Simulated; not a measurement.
Reactions of `BCCO`.

Gas-phase electronic energies from the program, PBE0-D4/def2-TZVP geometries. CCSD(T)/CBS is the MP2 limit (def2-TZVPP, def2-QZVPP) plus CCSD(T) − MP2 in def2-TZVPP, frozen cores. This one scheme is used for every species. For Ga outer-core shells are correlated without core-valence functions, which leaves a few kJ/mol of doubt a bond. Scalar relativity is left out up to krypton. Each species was taken in one conformer, which may not be the lowest. Close contacts that the SMILES don't draw, and that count in the energies: Ga···O 2.21 Å in `OC[CH2][GaH2]`.

Q: Order these by ΔE at CCSD(T)/CBS, lowest first. (An estimate is asked.)
A. `BCCO` + `O[SiH2]C(F)Cl` → `B[SiH2]C(F)Cl` + `OCCO`
B. `BCCO` + HCl → `BCl` + `CCO`
C. `BCCO` + `N#CO` → `N#COCO` + `BC`
D. `BCCO` + `CBS` → `BSBC` + `CCO`
E. `BCCO` + `CO[SiH3]` → `B[SiH2]OC` + `CCO`
F. `BCCO` + `[GaH3]` → `OC[CH2][GaH2]` + BH₃
G. `BCCO` + `N=C[SiH2]N` → `B[SiH2]C=N` + `NCCO`

A: B (-0.99 eV), D (-0.76 eV), F (-0.15 eV), C (+0.08 eV), E (+0.25 eV), G (+1.47 eV), A (+2.06 eV).

Largest T1 diagnostic: 0.014, for `N#CO`.

Wall-clock times of runs on species here: PBE0-D4/def2-TZVP vibrational analysis (17 runs), 1.5 s to 4.9 min each. They ran on 2 to 4 threads of various AMD EPYC, Arm Neoverse and Intel Xeon processors (where recorded). Some shared hosts; development build.
